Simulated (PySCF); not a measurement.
## 29Si chemical shifts

- GFN2-xTB structure
- shieldings: GIAO PBE0/pcSseg-1
- run in PySCF 2.14.0 with density-fitted response routines
- rapidly exchanging positions averaged, relativity neglected, one computed conformer, no solvent

Shieldings were converted by a linear fit to measured shifts: 29Si (scatter 8.9 ppm rms, 25.8 ppm with the 6 outliers that the fit left out vs TMS, solution or neat liquid). Occasional misses reach two or three times the rms, and more in compound classes unlike the fitted ones.

Question: Give the 29Si shifts of `C#C[Si@@H]1[SiH2][SiH2][Si@H]1OC`, `CC[C@@H]1C[Si@H](CF)N1`, `C[Si@@H]1C[C@H](C(F)F)C[SiH2]1`, `FC(F)(F)CC[SiH2][SiH3]`, `N#C[C@H]1CO[SiH2]C[SiH2]1`, `N[Si@@H]1CC[C@H]1CCF`, `O[Si]1(S[SiH3])SCCS1`, `O=CN[Si@@H]1C=CC[SiH2]1`.

Answer: 
| compound | environment | δ (ppm) |
| --- | --- | --- |
| [CH:1]#[C:2][Si@@H:3]1[SiH2:4][SiH2:5][Si@H:6]1[O:7][CH3:8] | Si6: silicon bonded to O, 2 Si, H, in a 4-membered ring | 15.7 |
| [CH:1]#[C:2][Si@@H:3]1[SiH2:4][SiH2:5][Si@H:6]1[O:7][CH3:8] | Si3: silicon bonded to C, 2 Si, H, in a 4-membered ring | -61.9 |
| [CH:1]#[C:2][Si@@H:3]1[SiH2:4][SiH2:5][Si@H:6]1[O:7][CH3:8] | Si4: silicon bonded to 2 Si, 2 H, in a 4-membered ring | -83.1 |
| [CH:1]#[C:2][Si@@H:3]1[SiH2:4][SiH2:5][Si@H:6]1[O:7][CH3:8] | Si5: silicon bonded to 2 Si, 2 H, in a 4-membered ring | -92.3 |
| CC[C@@H]1C[Si@H](CF)N1 | silicon bonded to 2 C, N, H, in a 4-membered ring | -11.8 |
| [CH3:1][Si@@H:2]1[CH2:3][C@H:4]([CH:5]([F:6])[F:7])[CH2:8][SiH2:9]1 | Si2: silicon bonded to 2 C, Si, H, in a 5-membered ring | -34.9 |
| [CH3:1][Si@@H:2]1[CH2:3][C@H:4]([CH:5]([F:6])[F:7])[CH2:8][SiH2:9]1 | Si9: silicon bonded to C, Si, 2 H, in a 5-membered ring | -65.4 |
| [F:1][C:2]([F:3])([F:4])[CH2:5][CH2:6][SiH2:7][SiH3:8] | Si7: silicon bonded to C, Si, 2 H | -68.5 |
| [F:1][C:2]([F:3])([F:4])[CH2:5][CH2:6][SiH2:7][SiH3:8] | Si8: silicon bonded to Si, 3 H | -106.3 |
| [N:1]#[C:2][C@H:3]1[CH2:4][O:5][SiH2:6][CH2:7][SiH2:8]1 | Si6: silicon bonded to C, O, 2 H, in a 6-membered ring | -25.5 |
| [N:1]#[C:2][C@H:3]1[CH2:4][O:5][SiH2:6][CH2:7][SiH2:8]1 | Si8: silicon bonded to 2 C, 2 H, in a 6-membered ring | -38.4 |
| N[Si@@H]1CC[C@H]1CCF | silicon bonded to 2 C, N, H, in a 4-membered ring | -9.6 |
| [OH:1][Si:2]1([S:3][SiH3:4])[S:5][CH2:6][CH2:7][S:8]1 | Si2: silicon bonded to O, 3 S, in a 5-membered ring | 31.1 |
| [OH:1][Si:2]1([S:3][SiH3:4])[S:5][CH2:6][CH2:7][S:8]1 | Si4: silicon bonded to S, 3 H | -55.2 |
| [O:1]=[CH:2][NH:3][Si@@H:4]1[CH:5]=[CH:6][CH2:7][SiH2:8]1 | Si4: silicon bonded to C, N, Si, H, in a 5-membered ring | -31.2 |
| [O:1]=[CH:2][NH:3][Si@@H:4]1[CH:5]=[CH:6][CH2:7][SiH2:8]1 | Si8: silicon bonded to C, Si, 2 H, in a 5-membered ring | -71.3 |

Cost: 8 timed runs behind this (PBE0/pcSseg-1 NMR shielding; inputs of 16 to 21 atoms) took 28 s to 2.8 min of wall time each (median 79 s), on one thread of various AMD EPYC, Arm Neoverse and Intel Xeon processors (where recorded). Some hosts were shared with other jobs, which can slow a run.
